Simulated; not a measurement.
C2H9AlOSi can be A, `C[SiH](C)[AlH][OH]`, or B, `C[O][Al]([CH3])[SiH3]`.

Computed with an electronic-structure code on PBE0-D4/def2-TZVP structures; ΔE is electronic, products minus reactants. CBS: MP2 limit from def2 TZ/QZ plus the TZ coupled-cluster correction, frozen cores. DFT in def2-TZVPP. B3LYP here is the variant with VWN-RPA as its local correlation; programs differ in this. One conformer a species, not always the lowest.

A:

Z-matrix (Å, degrees):
```
C
Si 1 1.881
H 1 1.093 2 110.8
H 1 1.093 2 110.8 3 -120.1
H 1 1.092 2 111.0 3 120.4
C 2 1.886 1 110.3 3 58.2
Al 2 2.455 1 111.9 3 -176.5
H 2 1.499 1 108.1 3 -58.7
H 6 1.093 2 110.5 1 -58.2
H 6 1.093 2 111.1 1 61.5
H 6 1.092 2 111.4 1 -178.2
O 7 1.704 2 115.9 1 10.6
H 7 1.596 2 126.7 1 -169.8
H 12 0.956 7 122.6 2 178.8
```

B:

Z-matrix (Å, degrees):
```
C
O 1 1.396
H 1 1.098 2 112.6
H 1 1.095 2 110.1 3 120.6
H 1 1.095 2 110.2 3 -120.6
Al 2 1.692 1 135.1 3 1.3
Si 6 2.461 2 118.0 1 0.3
C 6 1.944 2 117.3 1 -180.0
H 7 1.492 6 113.4 2 -11.7
H 7 1.492 6 111.6 2 -132.7
H 7 1.493 6 111.1 2 108.6
H 8 1.095 6 111.2 2 -122.6
H 8 1.092 6 111.6 2 -1.7
H 8 1.095 6 111.0 2 119.0
```

Problem. Which is lower in electronic energy at CCSD(T)/CBS, and by how much? (Estimate.)

Solution. Computed: A, by 20.2 kcal/mol.

Problem. Give E(B) − E(A) in kcal/mol with PBE0-D4, BLYP-D4, HF/def2-TZVPP, CCSD(T)/def2-SVP, MP2/def2-TZVPP, PBE-D4, B3LYP-D4. (Best estimate.)

Solution. The calculation gave: PBE0-D4 19.3, BLYP-D4 17.2, HF/def2-TZVPP 16.7, CCSD(T)/def2-SVP 14.2, MP2/def2-TZVPP 21.3, PBE-D4 18.6, B3LYP-D4 17.8. None reverses the order clearly.

Largest T1 diagnostic: 0.013.

From PBE to PBE0 (25 % exact exchange), in def2-TZVPP and without D4, E(B) − E(A) moves by +0.8 kcal/mol. At CCSD(T), def2-SVP lies −6.0 kcal/mol from the extrapolated value and def2-TZVPP −1.1 kcal/mol.

Wall-clock times of runs on species here (14 atoms): BLYP-D4/def2-TZVPP single point (2 runs), 1.9 to 2.7 s each; PBE-D4/def2-TZVPP single point (2 runs), 2.2 to 3.3 s each; CCSD(T)/def2-SVP single point (2 runs), 4.7 to 6 s each; B3LYP-D4/def2-TZVPP single point (2 runs), 4.6 to 6.5 s each; PBE0-D4/def2-TZVP vibrational analysis (2 runs), 2.6 to 3.8 min each; CCSD(T)/def2-TZVPP single point (2 runs), 6.2 to 7.6 min each. They ran on 4 threads of Intel Xeon Platinum 8259CL or Intel Xeon Platinum 8488C. The hosts were shared, so the times are rough. The program was a development build.
